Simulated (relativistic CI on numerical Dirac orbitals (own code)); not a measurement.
One change at a time: Mc⁶⁶⁺

Base calculation: Dirac-Coulomb-Breit CI, orbitals from a KLI potential per configuration, QED by a radiative potential, unscaled Slater integrals.

Configuration list (outside the closed core [Ar] 3d10): 4s²4p⁶4d¹⁰4f³, 4s²4p⁶4d⁹4f⁴, 4s²4p⁶4d¹⁰4f²5s, 4s²4p⁵4d¹⁰4f⁴, 4s²4p⁶4d¹⁰4f5s², 4s²4p⁶4d¹⁰4f²5p, 4s²4p⁶4d⁹4f³5s, 4s4p⁶4d¹⁰4f⁴, 4s²4p⁶4d¹⁰4f5s5p, 4s²4p⁶4d¹⁰4f²5d, 4s²4p⁶4d⁹4f²5s², 4s²4p⁶4d¹⁰4f²6s, 4s4p⁶4d¹⁰4f²5s². Levels of other configurations are missing.

Variants: (1) valence Slater integrals scaled by 0.9; (2) Breit term removed; (3) one mean potential for all configurations. Shifts of the energy above 4s²4p⁶4d¹⁰4f³ ⁴I°9/2, in cm⁻¹, for the lowest level and the first level of each name with at least 55 % of one term (blank where a level changes its place among those of its configuration and J or its character, or is not in the variant):

| Level | Base | Δ(1) | Δ(2) | Δ(3) |
| --- | --- | --- | --- | --- |
| 4s²4p⁶4d¹⁰4f³ ⁴I°9/2 | 0 | 0 | 0 | 0 |
| 4s²4p⁶4d¹⁰4f³ ⁴I°11/2 | 394240 | +2257 | +12398 | -320 |
| 4s²4p⁶4d¹⁰4f³ ²K°13/2 | 471944 | -5524 | +17814 | -251 |
| 4s²4p⁶4d¹⁰4f³ ⁴F°5/2 | 475568 | -5086 | +6160 | -220 |
| 4s²4p⁶4d¹⁰4f³ ⁴D°1/2 | 546460 | -12043 | +5495 | -143 |
| 4s²4p⁶4d¹⁰4f³ ⁴I°13/2 | 820560 | +835 | +25178 | -596 |
| 4s²4p⁶4d¹⁰4f³ ²H°11/2 | 881958 | -4744 | +23888 | -532 |
| 4s²4p⁶4d¹⁰4f³ ²D°5/2 | 927054 | -8402 | +17958 | -478 |
| 4s²4p⁶4d¹⁰4f³ ²P°1/2 | 950367 | -10624 | +16077 | -449 |
| 4s²4p⁶4d¹⁰4f³ ²I°13/2 | 952857 | -12213 | +28218 | -462 |
| 4s²4p⁶4d¹⁰4f³ ²L°17/2 | 961765 | -13578 | +34911 | -463 |

At this charge energies of transitions that change n are usually good to better than 1 %, and those within a shell (Δn = 0) to a few per cent.

Ionisation energy from the two ground configurations alone: base 4528.58 eV; Breit term removed 4531.22 eV.

LS names give the leading component of a level, which can be under half, so a name can repeat, a term be missing and a line seem to break the LS rules.

Run times: 4 timed runs behind this took 2.5 to 3.2 s of wall time each, on one thread (processor not recorded).
